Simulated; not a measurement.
Question: Species: Bk IV. Configuration: [Rn] 5f5.75 6d2.25 (fractional occupations, a model configuration). All-electron calculation, scalar-relativistic Kohn-Sham, r2SCAN, spin-unpolarised, spherical densities, finite nucleus; meta-GGA in the generalised Kohn-Sham scheme; Fermi nuclear charge, rms radius 5.82 fm (estimated from 0.836 A^(1/3) + 0.57 fm). Program: a radial shooting solver on a logarithmic mesh with Libxc functionals. Some entries of the table are withheld. Estimate them.

orbital,occ.,eigenvalue (eV),<r> (bohr),<r^2> (bohr^2)
1s,2,-132244.3,0.01260,0.0002247
2s,2,-25314.89,0.05283,0.003332
2p,6,-20631.36,(1),(2)
3s,2,-6548.227,0.1364,0.02133
3p,6,-5260.172,0.1419,0.02339
3d,10,-4228.053,0.1295,0.01960
4s,2,-1760.133,0.2937,0.09729
4p,6,-1338.947,0.3184,0.1151
4d,10,(3),0.3296,0.1249
4f,14,-537.8220,0.3214,0.1203
5s,2,-433.4451,(4),0.4049
5p,6,-300.0048,0.6781,0.5155
5d,10,-165.8368,0.7819,(5)
6s,2,-91.8162,1.291,1.857
6p,6,-57.7383,1.564,2.736
5f,5.75,-41.7613,1.085,1.398
6d,2.25,-26.4826,2.191,5.444

Answer: 
(1) 2p <r> (bohr): 0.05000
(2) 2p <r^2> (bohr^2): 0.003069
(3) 4d eigenvalue (eV): -944.0049
(4) 5s <r> (bohr): 0.6021
(5) 5d <r^2> (bohr^2): 0.6931

The run behind this took 0.16 s on one thread (processor not recorded).
